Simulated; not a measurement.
Results of a calculation; reference values are marked as such.
No29+, 73 electrons, occupied as [Xe] 4f14 5d5 (the NIST ground configuration).

Level of theory: non-relativistic Kohn-Sham, LB94 model potential, spin-polarised, spherical densities, point nucleus; open shells are filled with parallel spins first (spin-orbit coupling, left out, can overturn this in heavy ions); relativity is left out, which matters for an element this heavy (a radial shooting solver on a logarithmic mesh with Libxc functionals).

Energy parts (eV):
| part | energy |
|---|---|
| kinetic | 884004.32 |
| electron-nucleus | -2035105.88 |
| Hartree | 281252.41 |
(The LB94 potential has no energy functional, so no total or exchange-correlation energy is given.)

Orbitals (lengths in bohr, moments of r in powers of bohr; <r^-3> diverges for s and p1/2; r(max) is where P^2 peaks):
orbital  occ.  eigenvalue (eV)    r(max)      <r>      <r^2>  <r^-3>
1s up       1        -125559.9  0.009840  0.01481  0.0002927       -
1s down     1        -125560.1  0.009840  0.01481  0.0002927       -
2s up       1        -22942.56   0.05306  0.06170   0.004457       -
2s down     1        -22941.48   0.05306  0.06170   0.004456       -
2p up       3        -22308.84   0.04100  0.05195   0.003261   38990
2p down     3        -22308.25   0.04100  0.05195   0.003261   38990
3s up       1        -6595.122    0.1424   0.1522    0.02635       -
3s down     1        -6594.762    0.1424   0.1522    0.02635       -
3p up       3        -6276.528    0.1331   0.1439    0.02390    9050
3p down     3        -6275.950    0.1331   0.1439    0.02390    9047
3d up       5        -5679.686    0.1032   0.1241    0.01789    1667
3d down     5        -5678.427    0.1032   0.1241    0.01789    1667
4s up       1        -2338.283    0.3058   0.3174     0.1131       -
4s down     1        -2337.748    0.3060   0.3177     0.1133       -
4p up       3        -2184.793    0.3014   0.3148     0.1120    2483
4p down     3        -2184.159    0.3016   0.3151     0.1122    2476
4d up       5        -1897.197    0.2873   0.3067     0.1076   429.0
4d down     5        -1896.414    0.2875   0.3070     0.1078   428.1
4f up       7        -1496.270    0.2372   0.2853    0.09366   118.6
4f down     7        -1495.597    0.2371   0.2855    0.09380   118.4
5s up       1        -1080.758    0.5936   0.6017     0.4025       -
5s down     1        -1077.749    0.5920   0.5998     0.4002       -
5p up       3        -1013.204    0.6025   0.6126     0.4185   775.2
5p down     3        -1010.011    0.6007   0.6105     0.4161   786.8
5d up       5        -890.2665    0.6195   0.6346     0.4521   126.4
5d down     0        -886.8472    0.6173   0.6323     0.4493   128.6

The highest occupied level is 5d up at -890.27 eV. For comparison, the ionisation energy in NIST's Atomic Spectra Database is 875 eV (theoretical). In exact Kohn-Sham theory the highest level is minus the ionisation energy, but local and semilocal functionals leave it too shallow, through self-interaction and a potential that decays too fast; potentials with the right tail come closer. Summed over all electrons, <r^2> = 9.259 bohr^2, which gives a Langevin (diamagnetic) susceptibility term of -7.33 x 10^-6 cm^3/mol. The density falls to 0.001 e/bohr^3 at r = 1.49 bohr. Spin moment in Bohr magnetons: 5. The spin density at the nucleus is -6.04 e/bohr^3 (1s 0.42, 2s -3.91, 3s 1.41, 4s 7.48, 5s -11.44). The electron density at the nucleus is 7.689e+05 e/bohr^3.

Cost: the run behind this took 0.2 s of wall time on one thread (processor not recorded).
